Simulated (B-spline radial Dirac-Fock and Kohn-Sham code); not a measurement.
**Subshell cross sections of Ac⁷⁺, photon energy 243 eV**

System: Ac⁷⁺, [Xe] 4f14 5d10 6s2 6p2.

Input file task.json (cfg lists n, l and occupation; rrms is the nuclear radius in fm):

```json
{"items": [{
  "Z": 89,
  "q": 7,
  "cfg": [[1, 0, 2], [2, 0, 2], [2, 1, 6], [3, 0, 2], [3, 1, 6], [3, 2, 10], [4, 0, 2], [4, 1, 6], [4, 2, 10], [4, 3, 14], [5, 0, 2], [5, 1, 6], [5, 2, 10], [6, 0, 2], [6, 1, 2]],
  "A": 227,
  "rrms": 5.6697,
  "do": ["binding", "quiet", "photo", "scan"],
  "hv": [26.0, 52.8, 58.2, 91.9, 178.0, 228.0, 243.0, 281.0, 419.0, 674.0, 913.0, 1570.0, 1840.0, 1900.0, 4070.0, 10300.0, 17600.0, 20800.0, 30500.0, 61100.0, 64600.0, 67700.0, 74400.0, 121000.0]
}]}
```

Launch: `python xray_run.py task.json out`

Method: a relativistic central-field model (Hartree-Slater potential of the initial state, Latter tail, multipole expansion of the photon field, Dirac-Fock thresholds). Computed with a radial atomic solver. The asymmetry parameter β is from the dipole term alone. Kinetic energies are from the vacuum level. Open shells are spread statistically over j, without multiplet splitting.

| subshell | electrons | binding (eV) | kinetic (eV) | σ (kb) | β |
| --- | --- | --- | --- | --- | --- |
| O4 (5d3/2) | 4 | 171.7 | 71.27 | 98.4 | 0.31 |
| O5 (5d5/2) | 6 | 165.4 | 77.56 | ? | ? |
| P1 (6s) | 2 | 118.0 | 125.0 | 30.3 | 1.24 |
| P2 (6p1/2) | 0.67 | 100.7 | 142.3 | 8.22 | 0.01 |
| P3 (6p3/2) | 1.33 | 91.61 | 151.4 | 26.4 | 0.00 |

Q: What are σ and β for O5 (5d5/2)?

A: σ = 146 kb, the largest of all subshells and 47 % of the total, and β = -0.32.

Run: 9.5 s of CPU time on 1 thread of Neoverse-N1 (shared host), peak memory 0.40 GiB.
